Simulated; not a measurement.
Task: Species: Mc. Configuration: [Rn] 5f14 6d10 7s2 7p3 (a chosen configuration; the ground configuration is not known). All-electron calculation, scalar-relativistic Kohn-Sham, LDA (Slater exchange, Perdew-Wang correlation), spin-polarised, spherical densities, finite nucleus; open shells are filled with parallel spins first (spin-orbit coupling, left out, can overturn this in heavy ions); Fermi nuclear charge, rms radius 6.1 fm (estimated from 0.836 A^(1/3) + 0.57 fm). Program: a radial shooting solver on a logarithmic mesh with Libxc functionals. Some entries of the table are withheld. Estimate them.

orbital  occ.  eigenvalue (eV)  <1/r> (bohr^-1)  r(max) (bohr)
1s up       1        -206702.6            201.0       0.004883
1s down     1        -206702.5            201.0       0.004883
2s up       1        -42662.55            47.43        0.03249
2s down     1        -42662.53            47.43        0.03249
2p up       3        -31413.37            32.56        0.03071
2p down     3        -31413.35            32.56        0.03071
3s up       1        -11514.87            16.75        0.09464
3s down     1        -11514.85            16.75        0.09464
3p up       3        -8526.121            12.76         0.1042
3p down     3        -8526.108            12.76         0.1042
3d up       5        -6811.739            11.41        0.08664
3d down     5        -6811.727            11.41        0.08664
4s up       1        -3338.051            7.302         0.2101
4s down     1        -3338.035            7.302         0.2101
4p up       3        -2372.208            5.819         0.2378
4p down     3        -2372.191            5.819         0.2378
4d up       5        -1721.268            5.187         0.2408
4d down     5        -1721.250            5.187         0.2408
4f up       7        -1130.381            4.817         0.2022
4f down     7        -1130.364            4.817         0.2022
5s up       1        -894.0409            3.476         0.4169
5s down     1        -894.0113            3.476         0.4169
5p up       3        -569.2144            2.800         0.4818
5p down     3        -569.1834            2.800         0.4818
5d up       5        -329.3833            2.395         0.5291
5d down     5        -329.3448            2.395         0.5291
6s up       1        -176.7642            1.606         0.8166
6s down     1        -176.6883            1.606         0.8166
5f up       7        -111.8753            1.973         0.5771
5f down     7        -111.8249            1.973         0.5771
6p up       3         -86.0036            1.231         0.9934
6p down     3         -85.9137            1.232         0.9934
6d up       5         -21.8770           0.8785          1.254
6d down     5         -21.5371           0.8858          1.251
7s up       1              (1)           0.6215          1.814
7s down     1              (2)           0.6314          1.798
7p up       3              (3)              (4)          2.653
7p down     0              (5)              (6)          2.626

Result: 
(1) 7s up eigenvalue (eV): -18.9626
(2) 7s down eigenvalue (eV): -18.0236
(3) 7p up eigenvalue (eV): -4.9120
(4) 7p up <1/r> (bohr^-1): 0.3873
(5) 7p down eigenvalue (eV): -3.5233
(6) 7p down <1/r> (bohr^-1): 0.3816

Run time: the run behind this took 0.38 s of wall time on one thread (processor not recorded).
